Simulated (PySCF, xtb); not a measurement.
C4H7BO2, SMILES C(OB(O)C)=C=C.

Coordinates come from a B3LYP-D3(BJ)/def2-SVP optimisation. The structure was generated by enumeration, and PubChem lists no compound with its InChIKey, so it may never have been made. The values are those of a single conformer.

Calculation: C-PCM-M06-2X/def2-SVP (PySCF).

The values are the electrostatic part of the solvation free energy, E(continuum) − E(gas) at the gas-phase geometry, in a cavity of scaled van der Waals radii (PySCF's table); cavitation and dispersion terms are not included. In vacuum the orbital gap is 9.00 eV. The dipole moment in vacuum is 1.81 D.

```
solvent            ε  ΔG(elec) (kcal/mol)  dipole (D)  gap (eV)
-------------  -----  -------------------  ----------  --------
water          78.36                 -6.0        2.13      9.02
cyclohexanone  15.62                 -5.6        2.11      9.02
1-octanol       9.86                 -5.4        2.10      9.02
```

For comparison, GFN2-xTB/ALPB(water) (xtb, at the GFN2-xTB geometry, all terms of that model) gives -5.3 kcal/mol.
